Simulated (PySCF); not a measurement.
Compound: C6H12OSi2.
Structure used (GFN2-xTB), in Å, numbered top down from 1:
```
atom  x, y, z in Å
C1     2.9356    0.6059    0.2248
C2     2.0481   -0.3479    0.0117
C3     0.8116   -0.5480    0.8254
C4    -0.4757   -0.2352    0.0376
Si5   -0.6652   -1.3356   -1.5151
C6    -0.4985    1.1950   -0.4200
C7    -1.5439    1.9070   -0.0345
O8    -2.4833    1.2962    0.7559
Si9   -2.0503   -0.2435    1.1446
H10    2.8246    1.3106    1.0335
H11    3.8107    0.7260   -0.3918
H12    2.1813   -1.0435   -0.8070
H13    0.7681   -1.5883    1.1625
H14    0.8583    0.0930    1.7107
H15   -0.4419   -2.7318   -1.1262
H16   -2.0144   -1.1706   -2.0567
H17    0.2902   -0.9564   -2.5591
H18    0.2940    1.5941   -1.0291
H19   -1.7678    2.9347   -0.2687
H20   -3.1272   -1.1293    0.7248
H21   -1.7632   -0.3153    2.5762
```

NICS is the negative of the GIAO shielding at a point without a nucleus: at the ring centre (0) and 1 Å above and below it (1); zz is the component along the ring normal. Level: GIAO PBE0/pcSseg-1 (PySCF, non-relativistic, gas phase) on the GFN2-xTB geometry, one conformer.

Ring bond lengths (Å), with Mayer bond orders in brackets: C4–C6 1.502 (0.98), C6–C7 1.322 (1.82), C7–O8 1.371 (0.97), O8–Si9 1.646 (0.95), Si9–C4 1.925 (0.84).

What do the NICS probes read (ppm)?

| ring | type | NICS(0) | NICS(1), two faces | NICS(1)zz, two faces | rms pucker (Å) | centre to ring atoms, mean (Å) |
| --- | --- | --- | --- | --- | --- | --- |
| C4–C6–C7–O8–Si9 | 5-membered ring with O and Si; formal bonds 1 double, 4 single | -3.5 | -2.1 / -2.3 | -1.9 / -2.2 | 0.03 | 1.31 |

What can be read from them?

- C4–C6–C7–O8–Si9: mean NICS(1)zz -2.1 ppm, near zero. C4, Si9 have four or more neighbours, and the NICS criterion for π rings isn't applied.

The PBE0/pcSseg-1 NMR shielding run behind this (21 atoms in its input) took 46 s of wall time on one thread of Arm Neoverse V1, with a peak memory of 1 GiB. The host was shared with other jobs, which can slow a run.
